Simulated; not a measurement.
Two members of one family (Acene family), computed with an electronic-structure code in the gas phase. Binding counts from free atoms in the multiplicity of their measured ground term, without zero-point energy. The structures are stationary points that may keep the symmetry of their start. Remarks come from the PBE and PBE0 runs and from stability tests at other levels; not every state was tested.

First: tetracene (singlet, charge 0, PBE-D4/def2-SVP geometry).

```xyz
30

C     0.955   -0.083    4.872
C     0.285    1.182    4.815
C    -0.192    1.666    3.614
C    -0.030    0.920    2.398
C    -0.504    1.388    1.165
C    -0.341    0.645   -0.029
C    -0.817    1.109   -1.279
C    -0.652    0.368   -2.458
C    -1.133    0.833   -3.728
C    -0.956    0.082   -4.872
C    -0.286   -1.182   -4.815
C     0.192   -1.666   -3.614
C     0.031   -0.920   -2.399
C     0.505   -1.386   -1.165
C     0.342   -0.645    0.029
C     0.818   -1.109    1.279
C     0.652   -0.368    2.458
C     1.132   -0.833    3.728
H     1.328   -0.453    5.839
H     0.153    1.767    5.737
H    -0.707    2.638    3.567
H    -1.019    2.360    1.121
H    -1.334    2.082   -1.324
H    -1.648    1.805   -3.770
H    -1.330    0.452   -5.839
H    -0.154   -1.768   -5.737
H     0.707   -2.639   -3.567
H     1.021   -2.359   -1.121
H     1.334   -2.082    1.324
H     1.647   -1.806    3.770
```

```tsv
level	HOMO (eV)	LUMO (eV)	gap (eV)	binding per atom (eV)
PBE-D4/def2-SVP	-4.59	-2.97	1.62	5.74
PBE-D4/def2-TZVP	-4.64	-3.04	1.59	5.65
B3LYP-D4/6-31G	-4.87	-2.12	2.74	5.34
PBE0-D4/def2-SVP	-5.31	-2.36	2.96	5.62
PBE0-D4/def2-TZVP	-5.32	-2.39	2.92	5.53
```

Second: pentacene (singlet, charge 0, PBE-D4/def2-SVP geometry).

| atom | x (Å) | y (Å) | z (Å) |
| --- | --- | --- | --- |
| C1 | 4.521 | 0.979 | 4.114 |
| C2 | 5.215 | 1.506 | 2.974 |
| C3 | 4.614 | 1.524 | 1.735 |
| C4 | 3.281 | 1.017 | 1.551 |
| C5 | 2.646 | 1.022 | 0.304 |
| C6 | 1.330 | 0.520 | 0.130 |
| C7 | 0.685 | 0.522 | -1.124 |
| C8 | -0.622 | 0.021 | -1.292 |
| C9 | -1.276 | 0.021 | -2.551 |
| C10 | -2.574 | -0.479 | -2.711 |
| C11 | -3.242 | -0.483 | -3.983 |
| C12 | -4.520 | -0.981 | -4.113 |
| C13 | -5.214 | -1.508 | -2.975 |
| C14 | -4.613 | -1.524 | -1.736 |
| C15 | -3.282 | -1.017 | -1.551 |
| C16 | -2.646 | -1.020 | -0.304 |
| C17 | -1.331 | -0.518 | -0.129 |
| C18 | -0.686 | -0.520 | 1.124 |
| C19 | 0.621 | -0.020 | 1.292 |
| C20 | 1.276 | -0.019 | 2.551 |
| C21 | 2.574 | 0.479 | 2.711 |
| C22 | 3.243 | 0.482 | 3.983 |
| H23 | 5.019 | 0.973 | 5.095 |
| H24 | 6.236 | 1.899 | 3.098 |
| H25 | 5.144 | 1.929 | 0.859 |
| H26 | 3.180 | 1.427 | -0.570 |
| H27 | 1.218 | 0.927 | -1.998 |
| H28 | -0.743 | 0.426 | -3.426 |
| H29 | -2.707 | -0.077 | -4.858 |
| H30 | -5.018 | -0.976 | -5.095 |
| H31 | -6.235 | -1.902 | -3.099 |
| H32 | -5.144 | -1.929 | -0.859 |
| H33 | -3.180 | -1.426 | 0.570 |
| H34 | -1.219 | -0.925 | 1.999 |
| H35 | 0.743 | -0.425 | 3.426 |
| H36 | 2.708 | 0.076 | 4.857 |

Problem. Estimate how these quantities change from the first to the second (second minus first).

Solution. 
```csv
level,Δ HOMO (eV),Δ LUMO (eV),Δ gap (eV),Δ binding per atom (eV)
PBE-D4/def2-SVP,0.21,-0.26,-0.48,0.06
PBE-D4/def2-TZVP,0.22,-0.26,-0.48,0.06
B3LYP-D4/6-31G,0.26,-0.31,-0.57,0.05
PBE0-D4/def2-SVP,0.27,-0.32,-0.58,0.06
PBE0-D4/def2-TZVP,0.27,-0.31,-0.58,0.05
```

Remarks: restricted SCF unstable in HF.

Wall times with 30 to 36 atoms in the input: B3LYP-D4/6-31G single point (2 runs), 4.4 to 4.8 s each; PBE-D4/def2-SVP single point (5 runs), 4.7 to 8.5 s each; PBE-D4/def2-TZVP single point (5 runs), 11 to 17 s each; PBE0-D4/def2-SVP single point (5 runs), 9 to 19 s each; PBE-D4/def2-SVP relaxation (2 runs), 18 to 19 s each; PBE0-D4/def2-TZVP single point (5 runs), 23 to 49 s each. They ran on 8 threads of Intel Xeon Platinum 8259CL or Intel Xeon Platinum 8488C. Launch command: `dft run in.yaml --threads 8 --pin off --events-out ev --progress --plain --max-ram 19148MiB`. Each time covers all that its run computed. The hosts were shared with other jobs. The program was a development build.
